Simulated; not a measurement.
Mc, configuration [Rn] 5f14 6d10 7s2 7p3 (a chosen configuration; the ground configuration is not known). Method: scalar-relativistic Kohn-Sham, r2SCAN, spin-unpolarised, spherical densities, finite nucleus; meta-GGA in the generalised Kohn-Sham scheme; Fermi nuclear charge, rms radius 6.1 fm (estimated from 0.836 A^(1/3) + 0.57 fm); computed with a radial shooting solver on a logarithmic mesh with Libxc functionals.

Normalised radial functions P(r) = r R(r), r in bohr:

r	5f
0.001141	0.0000
0.001583	0.0000
0.00218	0.0000
0.003003	0.0000
0.004135	0.0000
0.005695	0.0001
0.007842	0.0003
0.01089	0.0010
0.01499	0.0030
0.02065	0.0086
0.02843	0.0241
0.03916	0.0630
0.05392	0.1502
0.07485	0.3213
0.1031	0.5668
0.142	0.7831
0.1955	0.7253
0.2692	0.1726
0.3708	-0.7153
0.5106	-1.3383
0.7088	-1.2543
0.9761	-0.7336
1.344	-0.2759
1.851	-0.0640
2.549	-0.0083
3.511	-0.0005
4.873	0.0000
6.711	0.0000
9.242	0.0000

5f: eigenvalue -113.69 eV, 1 radial node at r = 0.288 bohr, <r> = 0.656 bohr, 90 % of the charge inside 0.980 bohr.

Timing: the calculation behind this needed 0.2 s of wall time on one thread (processor not recorded).
